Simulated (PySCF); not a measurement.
B(H)3(SMe2) cation (C2H9BS), SMILES B.CSC (of its parts, which are bonded in the computed structure), charge +1, multiplicity 2.

Coordinates come from a B3LYP-D3(BJ)/def2-SVP optimisation. The multiplicity is an assumed one; no other spin state was optimised. The isomer is the one that the SMILES or the coordinates give; other isomers of the formula were not compared.

Two levels are set side by side: PBE/def2-TZVP (PySCF) and r2SCAN/def2-TZVP (PySCF). Same geometry, gas phase. Differences are taken from unrounded values.

| quantity | PBE |
|---|---|
| α-spin orbital gap (eV) | 5.72 |
| β-spin orbital gap (eV) | 2.51 |
| mean polarisability (bohr³) | 62.0 |

These are the PBE values. What does r2SCAN give? (The exact figures need the calculation; the answer reports its results.)


```tsv
quantity	r2SCAN	PBE minus r2SCAN
α-spin orbital gap (eV)	6.39	-0.67
β-spin orbital gap (eV)	3.03	-0.52
mean polarisability (bohr³)	60.4	1.6
```

Rough cost on one machine, each run with all the roots and properties that it gave: r2SCAN against PBE about 3 times.
